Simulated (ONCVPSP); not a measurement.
# Configuration tests for Tl (ONCV)

thallium, optimised norm-conserving Vanderbilt (ONCV), made with ONCVPSP 4.0.1 (PBE, scalar-relativistic). Core [Kr] 4d10 4f14, reference 5s2 5p6 5d10 6s2 6p1. Waves: 5s+6s: rc 1.55 bohr, ncon 5, nbas 10, qcut 8.5 1/bohr, 2 projectors; 5p+6p: rc 1.95 bohr, ncon 5, nbas 8, qcut 8.5 1/bohr, 2 projectors; 5d: rc 1.45 bohr, ncon 5, nbas 8, qcut 6.8 1/bohr, 3 projectors, debl 1.1 Ha. Local part: polynomial inside 1.35 bohr (lpopt 3, dvloc0 4 Ha). Core correction: polynomial model core, fcfact 0.25.

Energies are relative to the spin-unpolarised reference configuration 5s2 5p6 5d10 6s2 6p1; without spin polarisation the order of configurations can differ from experiment. Not all tests gave a result: 1 of 4 tests not solved or not reliable.

```
valence configuration  charge  ΔE all-electron (eV)  error AE − PS (meV)
 5s2 5p6 5d10 6s2 6p0      +1                 5.167                 -2.5
 5s2 5p6 5d10 6s1 6p0      +2                25.947                  -13
  5s2 5p6 5d9 6s2 6p1      +1                21.238                  -11
```

Levels in the configuration 5s2 5p6 5d10 6s1 6p0:

| level | all-electron (eV) | pseudo (eV) |
| --- | --- | --- |
| 5s | -148.892 | -148.946 |
| 5p | -94.005 | -94.028 |
| 5d | -33.158 | -33.160 |
| 6s | -25.373 | -25.379 |

The ONCVPSP run behind this needed 11 s (wall time) on one thread (processor not recorded).
